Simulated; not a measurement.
Values are calculated unless marked as measured or tabulated.
Question: Level of theory: scalar-relativistic Kohn-Sham, LDA (Slater exchange, Perdew-Wang correlation), spin-unpolarised, spherical densities, finite nucleus; Fermi nuclear charge, rms radius of each element as measured or else 0.836 A^(1/3) + 0.57 fm (a radial shooting solver on a logarithmic mesh with Libxc functionals). Response by self-consistent Sternheimer equations with the Hartree and adiabatic LDA kernel, the relativistic mass of each level held fixed and spin-orbit coupling left out. For heavy and open-shell atoms this level of theory can miss by tens of per cent. Rank Cs+, Ti+, K, Db3+, Pb, B2+, Bh+ (NIST ground configurations) by static dipole polarisability, largest first.

Answer: K 256.2, Pb 71.14, Ti+ 43.13, Bh+ 31.46, Cs+ 16.22, Db3+ 10.32, B2+ 6.279 bohr^3.

Time and hardware: 7 timed runs behind this took 0.11 to 1.4 s of wall time each (median 0.75 s), on one thread (processor not recorded).
